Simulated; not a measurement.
Q: Coulomb parameter of the 5f shell of the uranium ion U3+ in the model configuration [Rn] 5f2 6d1, as a second difference U = [E(n + 0.5) + E(n - 0.5) - 2 E(n)] / (0.5)^2 with all orbitals relaxed. "Bare": the charge of the atom changes with n. "Screened": the 6d shell takes up the change at fixed total charge, which measures U(5f,5f) + U(6d,6d) - 2 U(5f,6d). Method: scalar-relativistic Kohn-Sham, BLYP, spin-unpolarised, spherical densities, finite nucleus; Fermi nuclear charge, rms radius 5.8571 fm; computed with a radial shooting solver on a logarithmic mesh with Libxc functionals. Estimate both.

A: U(bare) = 13.723 eV, U(screened by 6d) = 2.290 eV, against the Slater integral F0(5f,5f) = 18.277 eV with frozen orbitals.

Timing: 5 timed runs behind this needed 0.17 to 0.18 s of wall time each (median 0.18 s), on one thread (processor not recorded).
